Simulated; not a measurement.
Values are calculated unless marked as measured or tabulated.
Coulomb parameter of the 6d shell of neutral meitnerium in the model configuration [Rn] 5f14 6d8 7s1, as a second difference U = [E(n + 0.5) + E(n - 0.5) - 2 E(n)] / (0.5)^2 with all orbitals relaxed. "Bare": the charge of the atom changes with n. "Screened": the 7s shell takes up the change at fixed total charge, which measures U(6d,6d) + U(7s,7s) - 2 U(6d,7s). Level of theory: scalar-relativistic Kohn-Sham, PBE, spin-unpolarised, spherical densities, finite nucleus; Fermi nuclear charge, rms radius 6.02 fm (estimated from 0.836 A^(1/3) + 0.57 fm) (a radial shooting solver on a logarithmic mesh with Libxc functionals). Estimate both.

Answer. U(bare) = 8.202 eV, U(screened by 7s) = 0.340 eV, against the Slater integral F0(6d,6d) = 12.188 eV with frozen orbitals. The step up makes a negative ion, whose loosely bound charge lowers the bare value.

Timing: 5 timed runs behind this took 0.19 to 0.2 s of wall time each (median 0.19 s), on one thread (processor not recorded).
